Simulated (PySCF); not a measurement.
Finite-field polarisability of Cl²⁺ (chlorine, charge +2)

[Ne] 3s2 3p3, high-spin 4S determinant. Computed with PySCF 2.14 in aug-cc-pVQZ-DK (7s6p4d3f2g, 84 functions), with the spin-free X2C one-electron Hamiltonian (Gaussian nucleus). Frozen: [Ne]. Energy changes in a uniform field (μhartree):

```json
{"axis": "x", "F (au)": "0.0058", "HF": "-99.617", "MP2": "-96.337", "CCSD": "-96.200", "CCSD(T)": "-96.098"}
{"axis": "x", "F (au)": "0.0116", "HF": "-398.499", "MP2": "-385.386", "CCSD": "-384.843", "CCSD(T)": "-384.437"}
```

Problem. Derive α along x at CCSD(T) from the two fields.

Solution. With ΔE = −αF²/2 − γF⁴/24, α = −(16 ΔE(F) − ΔE(2F))/(6F²) = 5.713 bohr³.

Problem. And the mean polarisability at each level?

Solution. HF 5.922, MP2 5.727, CCSD 5.719, CCSD(T) 5.713 bohr³.
